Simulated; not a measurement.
Results of a calculation; reference values are marked as such.
Question: All-electron atom: No in [Hg] 5f14 6p5 7s2 6d1 (not the ground configuration). Code: a radial shooting solver on a logarithmic mesh with Libxc functionals. Model: scalar-relativistic Kohn-Sham, OLYP, spin-polarised, spherical densities, point nucleus; open shells are filled with parallel spins first (spin-orbit coupling, left out, can overturn this in heavy ions). Some entries of the table are withheld. Estimate them.

orbital,occ.,eigenvalue (eV),<r^2> (bohr^2)
1s up,1,-150462.1,0.0001915
1s down,1,-150462.0,0.0001915
2s up,1,-29327.25,0.002823
2s down,1,-29327.21,0.002823
2p up,3,-23267.47,0.002706
2p down,3,-23267.42,0.002706
3s up,1,-7640.011,0.01817
3s down,1,-7639.988,0.01817
3p up,3,-5998.794,0.02051
3p down,3,-5998.769,0.02051
3d up,5,-4816.442,0.01726
3d down,5,-4816.414,0.01726
4s up,1,-2058.272,0.08209
4s down,1,-2058.227,0.08208
4p up,3,-1525.463,0.09935
4p down,3,-1525.414,0.09935
4d up,5,-1074.725,0.1072
4d down,5,-1074.671,0.1072
4f up,7,-624.4910,0.1004
4f down,7,-624.4427,0.1003
5s up,1,-478.0823,0.3312
5s down,1,-477.9916,0.3312
5p up,3,-306.3104,0.4329
5p down,3,-306.2451,0.4328
5d up,5,-150.5106,0.5821
5d down,5,-150.4161,0.5811
6s up,1,-68.0648,1.607
6s down,1,-67.3163,1.596
6p up,3,-29.1320,2.677
6p down,2,-28.0238,2.665
5f up,7,-9.6510,1.332
5f down,7,-9.2054,1.304
7s up,1,-4.9953,(1)
7s down,1,-4.3534,(2)
6d up,1,-1.4214,13.64
7p up,0,(3),49.06
6d down,0,-0.6633,22.98

Answer: 
(1) 7s up <r^2> (bohr^2): 13.94
(2) 7s down <r^2> (bohr^2): 15.36
(3) 7p up eigenvalue (eV): -1.0327

The calculation behind this took 0.46 s of wall time on one thread (processor not recorded).
